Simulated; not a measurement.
The same ligand exchange along the group B, Al, Ga, In.

Program: an electronic-structure code. Geometries: PBE0-D4/def2-TZVP. ΔE: electronic, gas phase. CCSD(T)/CBS adds triple-zeta CCSD(T) − MP2 to the extrapolated MP2 energy (def2 sets, frozen cores). This one scheme is used for every species. DFT in def2-TZVPP. def2 core potentials past Kr. For Ga, In outer-core shells are correlated without core-valence functions, which leaves a few kJ/mol of doubt a bond. Scalar relativity is left out up to krypton. Each species was taken in one conformer, which may not be the lowest.

```tsv
reaction	ωB97X-V (kcal/mol)	MP2/CBS(def2) (kcal/mol)	revPBE-D4 (kcal/mol)	RPA@PBE/def2-TZVPP (kcal/mol)	CCSD(T)/CBS(def2) (kcal/mol)
`COB(F)F` + `O[SiH3]` → `FB(F)O[SiH3]` + CH₃OH	0.4	0.4	0.6	0.2	0.2
`C[O][Al]([F])[F]` + `O[SiH3]` → `[F][Al]([F])[O][SiH3]` + CH₃OH	-6.0	-6.3	-5.1	-6.4	-6.6
`C[O][Ga]([F])[F]` + `O[SiH3]` → `[F][Ga]([F])[O][SiH3]` + CH₃OH	-3.7	-3.7	-2.5	-3.9	-3.9
`C[O][In]([F])[F]` + `O[SiH3]` → `[F][In]([F])[O][SiH3]` + CH₃OH	-4.3	-4.5	-2.2	-4.4	-4.6
```

Largest T1 diagnostic: 0.017, for `C[O][In]([F])[F]`.

Wall-clock times of runs on species here (6 to 8 atoms): revPBE-D4/def2-TZVPP single point (10 runs), 0.8 to 4.7 s each; PBE0-D4/def2-TZVP vibrational analysis (10 runs), 22 s to 5.2 min each. They ran on 2 to 4 threads of Arm Neoverse V2 (where recorded). Some hosts were shared, and the program was a development build.
